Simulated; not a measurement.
Values are calculated unless marked as measured or tabulated.
All-electron atom: Db III in [Rn] 5f14 6d2 7s1. Code: a radial shooting solver on a logarithmic mesh with Libxc functionals. Model: Dirac Kohn-Sham, exchange-only PBE, spin-unpolarised, spherical densities, finite nucleus; open shells fill j = l - 1/2 first; Fermi nuclear charge, rms radius 5.96 fm (estimated from 0.836 A^(1/3) + 0.57 fm).

Normalised radial functions P(r) = r R(r) (large component), r in bohr:

| r | 6s1/2 | 5f5/2 | 5f7/2 |
|---|---|---|---|
| 0.001219 | 0.1215 | 0.0000 | 0.0000 |
| 0.001954 | 0.1474 | 0.0000 | 0.0000 |
| 0.003108 | 0.1646 | 0.0000 | 0.0000 |
| 0.004983 | 0.1572 | 0.0000 | 0.0000 |
| 0.007925 | 0.1017 | 0.0002 | 0.0001 |
| 0.0127 | -0.0226 | 0.0010 | 0.0007 |
| 0.02021 | -0.1801 | 0.0045 | 0.0036 |
| 0.03239 | -0.2291 | 0.0203 | 0.0173 |
| 0.05152 | 0.0131 | 0.0773 | 0.0691 |
| 0.0826 | 0.3293 | 0.2404 | 0.2226 |
| 0.1314 | 0.0001 | 0.5169 | 0.4935 |
| 0.2106 | -0.4501 | 0.6097 | 0.6049 |
| 0.3349 | 0.3621 | 0.0015 | 0.0368 |
| 0.537 | 0.3400 | -0.9547 | -0.9118 |
| 0.854 | -0.9988 | -1.0969 | -1.0942 |
| 1.369 | -0.8680 | -0.5699 | -0.5942 |
| 2.178 | -0.1893 | -0.1597 | -0.1776 |
| 3.491 | -0.0089 | -0.0200 | -0.0247 |
| 5.552 | -0.0001 | -0.0008 | -0.0011 |
| 8.901 | 0.0000 | 0.0000 | 0.0000 |

6s1/2: eigenvalue -98.831 eV, 5 radial nodes at r = 0.0118, 0.0507, 0.131, 0.286, 0.603 bohr, <r> = 1.11 bohr, 90 % of the charge inside 1.58 bohr. 5f5/2: eigenvalue -40.562 eV, 1 radial node at r = 0.335 bohr, <r> = 0.888 bohr, 90 % of the charge inside 1.38 bohr. 5f7/2: eigenvalue -37.229 eV, 1 radial node at r = 0.341 bohr, <r> = 0.914 bohr, 90 % of the charge inside 1.43 bohr.

The calculation behind this took 0.23 s (wall time) on one thread (processor not recorded).
